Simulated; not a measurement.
Species: Lv-. Configuration: [Rn] 5f14 6d10 7s2 7p5. All-electron calculation, scalar-relativistic Kohn-Sham, PBE, spin-polarised, spherical densities, point nucleus; open shells are filled with parallel spins first (spin-orbit coupling, left out, can overturn this in heavy ions); hard spherical wall at 1.5 bohr. Program: a radial shooting solver on a logarithmic mesh with Libxc functionals.

Radial electron density D(r) = 4 pi r^2 rho(r):

r (bohr)  D(r) (e/bohr)  spin D(r)
0.00158           128.3   0.000402
0.002041          150.0   0.000969
0.002636          169.7    0.00216
0.003432          184.6    0.00470
0.004434          190.2    0.00959
0.005727          185.2     0.0188
0.007457          171.0     0.0357
0.009633          156.7     0.0621
0.01254           155.5     0.0999
0.0162            178.0      0.138
0.02093           217.6      0.154
0.02725           246.5      0.117
0.03521           234.9     0.0359
0.04548           201.5    0.00275
0.05922           202.8      0.129
0.07649           241.1      0.272
0.09881           234.7      0.134
0.1287            178.7     0.0135
0.1662            180.1      0.394
0.2147            193.2      0.335
0.2796            128.1     0.0327
0.3611            87.43      0.828
0.4665            86.35      0.292
0.6074            69.07      0.551
0.7846            54.17       1.34
1.014             45.16      0.128
1.32              20.24       1.41

D(r) has 6 maxima, at r = 0.00447, 0.0288, 0.0856, 0.200, 0.427, 1.04 bohr, and minima at 0.0112, 0.0517, 0.145, 0.379, 1.01 bohr, inside which lie 1.75, 10.38, 30.11, 63.48, 103.58 electrons.

Cost: the calculation behind this took 0.41 s on one thread (processor not recorded).
